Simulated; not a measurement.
CH5FNSi, SMILES `C[SiH]([NH])F` radical. Charge 0, multiplicity 2.

```xyz
9

C    -0.265   -1.069   -0.579
Si    0.469    0.464    0.157
N    -0.547    1.009    1.449
F     0.670    1.546   -1.012
H    -1.252   -0.866   -1.000
H    -0.368   -1.843    0.184
H     0.379   -1.448   -1.376
H     1.804    0.238    0.766
H    -0.892    1.968    1.411
```

Task: What are the harmonic wavenumbers in cm⁻¹ at PBE0-D4/def2-TZVP (finite differences of forces, unscaled)? (An estimate is asked.)

Result: Computed: 145, 193, 243, 266, 322, 654, 687, 724, 758, 826, 838, 898, 930, 1274, 1443, 1445, 2219, 3056, 3144, 3149, 3519.

Task: Is this a minimum?

Result: Yes, all 21 modes are real.

Task: Give the ideal-gas thermochemistry at 298.15 K and 1 bar (rigid rotor, harmonic oscillator; point group C1, symmetry number 1).

Result: Zero-point energy 159.9 kJ/mol; H(298) − E = 178.5 kJ/mol; entropy 322.7 J/(mol·K), of which translation 163.2, rotation 105.5, vibration 48.3, electronic 5.8; G(298) − E = 82.2 kJ/mol.

Task: Rotational constants (cm⁻¹)?

Result: 0.2163, 0.2049, 0.1216.

Wall times of runs on this molecule (9 atoms): PBE0-D4/def2-TZVP relaxation, 18 s; PBE0-D4/def2-TZVP vibrational analysis, 69 s. They ran on 4 threads of Arm Neoverse V2. The hosts were shared with other jobs. The program was a development build.
